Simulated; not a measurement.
An input meant for Cu(NH3)(vinyl) (C2H6CuN) (charge 0, singlet).

```yaml
crystal:
  periodic: [false, false, false]
  atoms:
    - {symbol: Cu, position_ang: [-0.082050, -0.305248, 0.396670]}
    - {symbol: N, position_ang: [-0.086937, -0.316728, 2.370487]}
    - {symbol: H, position_ang: [-0.375384, -1.230163, 2.752910]}
    - {symbol: H, position_ang: [-0.733054, 0.384599, 2.763496]}
    - {symbol: H, position_ang: [0.844190, -0.113012, 2.764546]}
    - {symbol: C, position_ang: [-0.083060, -0.307168, -1.474111]}
    - {symbol: C, position_ang: [0.202937, 0.738736, -2.284162]}
    - {symbol: H, position_ang: [-0.342476, -1.250410, -2.003994]}
    - {symbol: H, position_ang: [0.475784, 1.737336, -1.895608]}
    - {symbol: H, position_ang: [0.180040, 0.662059, -3.390224]}
basis:
  gaussian: {orbitals: def2-mTZVPP, final_grid: {core_spheres: 5, valence_spheres: 4, degree: 11}}
hamiltonian: {xc: {name: HF}}
correlation: {method: mp2, frozen_orbitals: {Cu: 9}}
scf: {omitted_lower_state_checks: [starts]}
```

```sh
$ dft run in.yaml --threads 4 --pin off --events-out ev --progress --plain --max-ram 3916MiB
```

Shortened log:

```
Functional definition: HF
  name "HF"
  cite "Fock, Z. Phys. 61, 126 (1930) doi:10.1007/BF01340294"
  parent pbe
  exchange = exact_x
  correlation = 0
these checks for a lower state are left out or cut short: starts
Error: "frozen_orbitals" has no count for N
```

(1) What is wrong with this run?

Answers

(1) Frozen orbitals are typed for one element alone, and the program wants a count for each (the count typed has to fit that element's core, too). The input was rejected before any iteration.

The calculation behind this (10 atoms in its input) lasted 0.05 s of wall time on 4 threads of Arm Neoverse V1. The host was shared with other jobs. The program was a development build.
